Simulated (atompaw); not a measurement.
**potassium (K): PAW (atompaw) pseudisation with PBE, scalar-relativistic reference atom.**

The input file (atompaw 4.2.0.5):

```
K 19
GGA-PBE scalarrelativistic loggrid 1500 logderivrange -2 5 176
4 4 3 0 0 0
4 0 0.75
4 1 0
3 2 0
0 0 0
c
c
c
v
c
c
v
v
3
3.00 2.45 2.60 2.90
y
1.1
n
y
2.3
n
y
1.1
n
y
0.4
y
2.1
n
custom polynom2 7 10 vanderbiltortho besselshape
4 0.5 ultrasoft
3.00
3.00
3.00
3.00
3.00
3.00
3.00
3.00
PWSCFOUT
UPFDX 0.0125d0 UPFXMIN -7.d0 UPFZMESH 19.d0
END
```

Command:

```bash
atompaw < K.input > K.log
```

Resulting log (summary file):

```
Completed calculations for K (AE)

 Exchange-correlation type: GGA, Perdew-Burke-Ernzerhof

 Radial integration grid is logarithmic
 r0 =   4.2633078E-04 h =   8.1002849E-03   n =      1500 rmax =   8.0000000E+01

 Scalar relativistic calculation

 AEatom converged in  36 iterations
   nz     =  19.00
   delta  =       3.056315457355E-16

 All Electron Orbital energies:
  n  l      occupancy      energy
  1  0      2.0000000E+00 -2.5898080E+02
  2  0      2.0000000E+00 -2.6074662E+01
  3  0      2.0000000E+00 -2.6968293E+00
  4  0      7.5000000E-01 -2.4063151E-01
  2  1      6.0000000E+00 -2.0688196E+01
  3  1      6.0000000E+00 -1.4815736E+00
  4  1      0.0000000E+00 -1.1555743E-01
  3  2      0.0000000E+00 -4.4079743E-02

 Total energy
   Total                    :    -1204.12224263196708

 ---
 Completed calculations for K (SC)

 Exchange-correlation type: GGA, Perdew-Burke-Ernzerhof

 Radial integration grid is logarithmic
 r0 =   4.2633078E-04 h =   8.1002849E-03   n =      1500 rmax =   8.0000000E+01

 Scalar relativistic calculation

 SCatom converged in  32 iterations
   nz     =  19.00
   delta  =       6.420016874689E-12

 Valence Electron Orbital energies:
  n  l      occupancy      energy
   4  0      7.5000000E-01 -2.4063150E-01
   4  1      0.0000000E+00 -1.1555742E-01
   3  2      0.0000000E+00 -4.4079735E-02

 Total energy
   Total                    :    -1204.12224263190160
   Valence                  :      -66.72255071746994

 PAW parameters:
       lmax =            3
         rc =    3.0079984060674043
        irc =         1095
   rc_shape =    2.4564959891424238
    rc_vloc =    2.5998337502333788
    rc_core =    2.9120842714003867
   Vloc: Non norm-conserving form with l= 4;e=   5.0000E-01
   Projector type: improved polynomial pseudization + Vanderbilt ortho.
   Bessel compensation charge shape zeroed at   2.4565E+00

 Number of basis functions     8
 No.   n  nodes  l      Energy         Cp coeff         Occ
  1    4    3    0   -0.2406315E+00  0.1062887E+03  0.7500000E+00
  2  999    4    0    0.1100000E+01  0.2386272E+01  0.0000000E+00
  3    4    2    1   -0.1155574E+00  0.1303204E+03  0.0000000E+00
  4  999    3    1    0.2300000E+01  0.2689409E+00  0.0000000E+00
  5    3    0    2   -0.4407974E-01  0.4236065E+02  0.0000000E+00
  6  999    1    2    0.1100000E+01 -0.3556189E+01  0.0000000E+00
  7  999    0    3    0.4000000E+00 -0.4281589E+02  0.0000000E+00
  8  999    1    3    0.2100000E+01 -0.3044154E+01  0.0000000E+00

 Eigenvalues of overlap operator (in the basis of projectors):
    1        1.46628494E-01
    2        1.63497008E-01
    3        7.93149532E-01
    4        6.29628679E+00
    5        2.18758718E+02
    6        9.65026633E+02
    7        1.62223905E+03
    8        6.52996089E+03

 Orbital leakage outside PAW augmentation regions
   orb  is_core?  %out_of_sphere
   1 0    T           0.00
   2 0    T           0.00
   3 0    T           0.45
   4 0    F          85.37
   2 1    T           0.00
   3 1    T           2.01
   4 1    F          95.83
   3 2    F          84.50

 Summary of PAW energies
   Total valence energy     :    -66.72254963568351
   Smooth energy            :      0.81615763769817
   One center               :    -67.53870727338168
   Smooth kinetic           :      0.07786037390138
   Vloc energy              :     -0.00816643309106
   Smooth exch-corr         :     -1.05961841236356
   One-center xc            :    -65.59844918657019
```

The run took about 13 s on one core of a shared server CPU.
